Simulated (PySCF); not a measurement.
## Core-level binding energies of Cu(IH)(CN)

Cu(IH)(CN), C4H4CuN3 (singlet state).
Cartesian coordinates in Å at the PBE0-D3(BJ)/def2-SVP level; atoms count from 1:
```
atom  x, y, z in Å
Cu1    0.0138   -0.0083   -2.1035
C2     0.0115   -0.0098   -0.1948
N3    -1.0411   -0.1234    0.6454
C4    -0.6726   -0.0792    1.9714
C5     0.6781    0.0707    1.9763
N6     1.0571    0.1084    0.6529
H7    -1.9903   -0.2287    0.3110
H8    -1.3819   -0.1563    2.7901
H9     1.3823    0.1489    2.7992
H10    2.0085    0.2153    0.3250
C11    0.0175   -0.0083   -3.9783
N12    0.0325   -0.0121   -5.1437
```

Computed, not measured: delta-SCF UKS SCAN, pcX-2 on the ionised atom (unc-x2c-TZVPall on a metal), pcseg-1 elsewhere, spin-free X2C (PySCF). Binding energies are ΔSCF values: E(core-ionised, relaxed orbitals) − E(ground state) at a fixed geometry, referred to the vacuum level.

Q: List the computed XPS lines with their assignment.

A: 
```json
{"atom(s)": "Cu1", "environment": "copper bonded to 2 C", "level": "Cu 2p3/2", "binding energy (eV)": "937.94", "2p1/2 (eV)": "958.60", "above the level's lowest (eV)": "0.00", "count": "1"}
{"atom(s)": "C2", "environment": "carbon bonded to Cu and 2 N", "level": "C 1s", "binding energy (eV)": "292.58", "2p1/2 (eV)": "–", "above the level's lowest (eV)": "+3.24", "count": "1"}
{"atom(s)": "N3/N6", "environment": "nitrogen bonded to 2 C and H", "level": "N 1s", "binding energy (eV)": "407.62", "2p1/2 (eV)": "–", "above the level's lowest (eV)": "+4.95", "count": "2"}
{"atom(s)": "C4/C5", "environment": "carbon bonded to C, N and H", "level": "C 1s", "binding energy (eV)": "292.52", "2p1/2 (eV)": "–", "above the level's lowest (eV)": "+3.18", "count": "2"}
{"atom(s)": "C11", "environment": "carbon bonded to Cu and N", "level": "C 1s", "binding energy (eV)": "289.34", "2p1/2 (eV)": "–", "above the level's lowest (eV)": "0.00", "count": "1"}
{"atom(s)": "N12", "environment": "nitrogen bonded to C", "level": "N 1s", "binding energy (eV)": "402.67", "2p1/2 (eV)": "–", "above the level's lowest (eV)": "0.00", "count": "1"}
```

The listed C 1s values span 3.24 eV, from C11 (bonded to N and Cu) to C2 (bonded to 2 N and Cu). The widest gap between neighbouring values is 3.18 eV, between 289.34 and 292.52 eV.

Lowest listed N 1s: N12, bonded to C. Highest, 4.95 eV above it: N3/N6, bonded to 2 C and H.

Q: Which effective nuclear charge Zeff reproduces each element's mean 1s value in the hydrogen-like formula E = 13.606 eV × Zeff²?

A: C (Z = 6): mean 291.7 eV, Zeff = 4.63, Z − Zeff = 1.37; N (Z = 7): mean 406.0 eV, Zeff = 5.46, Z − Zeff = 1.54. Means run over the listed sites, weighted by atom count.

The first atom of each set that the bonding makes equivalent was ionised and stands for the set. The 2p values aren't plain energy differences: one relaxed spin-free 2p hole is combined with a matrix within the shell (ground-state 2p orbital-energy differences and spin–orbit coupling). 2p3/2, the mean of its two sublevels, lies a third of the splitting below the shell's mean and 2p1/2 two thirds above it; the statistical areas are 2:1. 2p1/2 minus 2p3/2 (ligand field included): Cu 20.65 eV. Satellites of the metal's 2p lines aren't described. Geometry: PBE0-D3(BJ)/def2-SVP; no solvent, vibrations or thermal averaging. Metal 2p energies of this one-determinant scheme are less reliable than its 1s energies.

The PySCF run behind this (12 atoms in its input) took 3.1 min on one thread of Intel Xeon at 2.5 GHz, with a peak memory of 0.78 GiB. The host was shared with other jobs.
